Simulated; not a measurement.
Input file for the program: R-CCSD(T)/cc-pV(D+d)Z on AlH6N (SMILES N.[AlH3]), a point of a bond scan (R = 1.016 Å). Files ending in .json are basis or fitting sets from the Basis Set Exchange.

Input:
```yaml
crystal:
  periodic: [false, false, false]
  atoms:
    - {symbol: Al, position_ang: [-0.64629367, -0.10850671, 0.47668646]}
    - {symbol: H, position_ang: [0.06707896, -0.81536488, 1.71784195]}
    - {symbol: H, position_ang: [-1.09282390, 1.41419768, 0.65274904]}
    - {symbol: H, position_ang: [-1.52516027, -1.02710612, -0.48912127]}
    - {symbol: N, position_ang: [1.00801484, 0.16923634, -0.74348094]}
    - {symbol: H, position_ang: [0.74688664, 0.62277528, -1.61427258]}
    - {symbol: H, position_ang: [1.44479821, -0.71874870, -0.97340799]}
    - {symbol: H, position_ang: [1.70493426, 0.75017962, -0.28634659]}
basis:
  gaussian:
    orbitals: cc-pV_D+d_Z.json
    pivot_positions_ang: [[-0.64629367, -0.10850671, 0.47668646], [0.06707896, -0.81536488, 1.71784195], [-1.09282390, 1.41419768, 0.65274904], [-1.52516027, -1.02710612, -0.48912127], [1.00801484, 0.16923634, -0.74348094], [0.74688664, 0.62277528, -1.61427258], [1.44479821, -0.71874870, -0.97340799], [1.70493426, 0.75017962, -0.28634659]]
magnetization: {spin_polarized: false}
correlation: {method: ccsd_t, electrons: outside_noble_gas}
scf: {lower_state_search: off}
output: {orbitals: {seedname: ./end}}
```

It printed:

```
WARN dft: RAYON_NUM_THREADS=1 ignored (pool sized by the plan → 1); use --threads N
Functional definition: HF
these checks for a lower state are left out or cut short: stability, starts, cluster_reference, orbital_swaps, neighbouring_geometries, increment
integrals: 0.04 GiB planned
747 factors; integrals over basis functions are off by at most 3.1e-4 eV
mean field: 0.11 GiB planned
mean field evaluation 1: about -8158.7094 eV, gradient 2.2e1 eV
mean field evaluation 2: about -8158.7099 eV, gradient 2.2e1 eV
mean field evaluation 4: about -8160.0775 eV, gradient 2.3e0 eV
mean field evaluation 8: about -8160.0958 eV, gradient 3.2e-3 eV
mean field -8160.09579113 eV, -299.8779892126 hartree, gradient 2.7e-6 eV, S^2 0.000000; 0 other end points of the search recorded, 0 dependent functions left out
6 core orbitals not correlated
reference -8160.09579113 eV, -299.8779892126 hartree; 7, 7 occupied and 54, 54 virtual orbitals, 747 factors
second order -7.36472274 eV of doubles, -0.00000000 eV of singles
coupled cluster: 0.14 GiB planned
cycle   1  -8.10202452 eV  change   -7.4e-1 eV  update   6.2e-2
cycle   2  -8.39855218 eV  change   -3.0e-1 eV  update   2.0e-2
cycle   3  -8.41528596 eV  change   -1.7e-2 eV  update   4.9e-3
cycle   4  -8.41480282 eV  change    4.8e-4 eV  update   1.6e-3
cycle   5  -8.41500585 eV  change   -2.0e-4 eV  update   4.2e-4
cycle   6  -8.41490018 eV  change    1.1e-4 eV  update   1.2e-4
cycle   7  -8.41485251 eV  change    4.8e-5 eV  update   3.2e-5
cycle   8  -8.41484977 eV  change    2.7e-6 eV  update   9.8e-6
perturbative correction -0.15805324 eV, -0.0058083493 hartree
Total energy: -8168.66869415 eV, -300.1930375873 hartree
Checks for a lower state left out: stability, starts, cluster_reference, orbital_swaps, neighbouring_geometries, increment
```

The calculation finished and met its thresholds.

Cost: around 1.3 core-seconds (rough).
